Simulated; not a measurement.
Values are calculated unless marked as measured or tabulated.
Species: Sg III. Configuration: [Rn] 5f14 6d2 7s1 6f1 (not the ground configuration).

Code: a radial shooting solver on a logarithmic mesh with Libxc functionals. Model: scalar-relativistic Kohn-Sham, r2SCAN, spin-unpolarised, spherical densities, finite nucleus; meta-GGA in the generalised Kohn-Sham scheme; Fermi nuclear charge, rms radius 5.97 fm (estimated from 0.836 A^(1/3) + 0.57 fm).

Energy parts (Ry):
| part | energy |
|---|---|
| total | -80915.7323 |
| kinetic | 102519.8892 |
| electron-nucleus | -211373.3105 |
| Hartree | 29164.0089 |
| exchange-correlation | -1226.3200 |

Orbitals (lengths in bohr, moments of r in powers of bohr; <r^-3> diverges for s and p1/2):
| orbital | occ. | eigenvalue (Ry) | <r^-3> | <r^4> | <r> |
|---|---|---|---|---|---|
| 1s | 2 | -12193.07 | - | 8.802e-08 | 0.01087 |
| 2s | 2 | -2421.442 | - | 0.00001112 | 0.04557 |
| 2p | 6 | -1887.508 | 89280 | 0.00001217 | 0.04465 |
| 3s | 2 | -641.0154 | - | 0.0003922 | 0.1183 |
| 3p | 6 | -496.8983 | 22980 | 0.0005381 | 0.1262 |
| 3d | 10 | -398.5620 | 2177 | 0.0004281 | 0.1160 |
| 4s | 2 | -178.8434 | - | 0.007422 | 0.2529 |
| 4p | 6 | -131.9832 | 6507 | 0.01133 | 0.2792 |
| 4d | 10 | -94.33101 | 577.3 | 0.01386 | 0.2884 |
| 4f | 14 | -57.83002 | 134.4 | 0.01326 | 0.2763 |
| 5s | 2 | -44.80878 | - | 0.1153 | 0.5077 |
| 5p | 6 | -29.61199 | 1742 | 0.2017 | 0.5803 |
| 5d | 10 | -16.28875 | 133.7 | 0.3668 | 0.6620 |
| 6s | 2 | -8.58019 | - | 2.416 | 1.081 |
| 6p | 6 | -4.80553 | 300.8 | 6.120 | 1.351 |
| 5f | 14 | -4.03528 | 19.89 | 1.382 | 0.8574 |
| 7s | 1 | -1.83967 | - | 78.48 | 2.576 |
| 6d | 2 | -1.82355 | 12.80 | 30.99 | 1.957 |
| 6f | 1 | -0.46231 | 0.1876 | 1543 | 5.262 |

The highest occupied level is 6f at -6.290 eV. The electron density at the nucleus is 2.34e+07 e/bohr^3 (large components only). Summed over all electrons, <r^2> = 85.65 bohr^2, which gives a Langevin (diamagnetic) susceptibility term of -67.8 x 10^-6 cm^3/mol. The density falls to 0.001 e/bohr^3 at r = 4.60 bohr.

Timing: the calculation behind this needed 0.17 s (wall time) on one thread (processor not recorded).
